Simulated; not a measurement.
All-electron atom: Sr II in [Ar] 3d10 4p6 5s1 4d2 (not the ground configuration). Calculated with a radial shooting solver on a logarithmic mesh with Libxc functionals: scalar-relativistic Kohn-Sham, r2SCAN, spin-unpolarised, spherical densities, finite nucleus; meta-GGA in the generalised Kohn-Sham scheme; Fermi nuclear charge, rms radius 4.224 fm.

Local quantities along the radius. ELF = 1/(1 + alpha^2) is the electron localisation function; alpha = (tau - tau_W)/tau_unif compares the Pauli kinetic energy density with that of the uniform gas; 4 pi r^2 rho is in e/bohr. tau is taken from the large components.

r (bohr)    ELF    alpha  4 pi r^2 rho
0.002747  1.000  0.02160         3.562
0.003693  0.999  0.02331         5.854
0.004966  0.999  0.02627         9.386
0.006676  0.999  0.03121         14.56
0.008904  0.998  0.03941         21.38
0.01197   0.997  0.05458         29.96
0.0161    0.993  0.08457         38.84
0.02164   0.978   0.1508         45.58
0.02909   0.910   0.3140         47.43
0.0388    0.667   0.7061         44.12
0.05217   0.347    1.371         39.89
0.07014   0.348    1.370         42.28
0.09431   0.626   0.7725         52.17
0.1268    0.779   0.5330         57.40
0.1705    0.633   0.7620         47.39
0.2274    0.284    1.586         34.67
0.3057    0.438    1.132         36.39
0.411     0.749   0.5786         41.36
0.5525    0.741   0.5917         30.04
0.7429    0.351    1.359         13.36
0.9988    0.180    2.132         6.928
1.332     0.565   0.8774         6.250
1.791     0.536   0.9304         4.208
2.408     0.218    1.892         1.902
3.237     0.159    2.300        0.8536
4.353     0.254    1.712        0.3541
5.852     0.157    2.316       0.07790
7.805     0.020    6.997      0.006874
10.49     0.000    53.32     0.0001649

On this mesh the ELF has minima near r = 0.061, 0.23, 0.86, 2.8 bohr, which separate the shells, and maxima near 0.13 (0.78), 0.48 (0.78), 1.6 (0.62), 4.4 (0.25).

The run behind this took 0.14 s of wall time on one thread (processor not recorded).
